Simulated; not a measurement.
Program: an electronic-structure code.

input.yaml

```yaml
crystal:
  periodic: [false, false, false]
  atoms:
    - { symbol: Si, position_ang: [-0.02051, -0.035523, 0.004258] }
    - { symbol: O, position_ang: [0.080521, -0.09177, 1.671515] }
    - { symbol: H, position_ang: [-0.884362, -0.121248, 2.020081] }
    - { symbol: Cl, position_ang: [1.959318, 0.011024, -0.626529] }
    - { symbol: Cl, position_ang: [-1.041399, 1.660359, -0.69289] }
    - { symbol: Cl, position_ang: [-1.000869, -1.704242, -0.807235] }
basis:
  gaussian: { orbitals: STO-3G }
hamiltonian:
  xc: lda
md:
  timestep: 1.0
  n_steps: 25
  ensemble: nve
  temperature: 300.0
  initial_velocities: maxwell_boltzmann
  seed: 343753
  friction: 0.01
```

Run as:

```bash
$ dft run input.yaml --threads 1 --pin off --max-ram 2048MiB --backend cpu --events-out ev --progress --plain --runs-dir out
```

Question: Does this input run?

Answer: The program refused the input.

```
Error: invalid value for `md.friction`: only applies to ensemble: nvt_langevin or npt_langevin — drop it or switch ensemble
```

Time and hardware: the LDA/STO-3G dynamics run behind this (6 atoms in its input) lasted 0.03 s of wall time on one thread of Arm Neoverse V1. The host was shared, and the program was a development build.
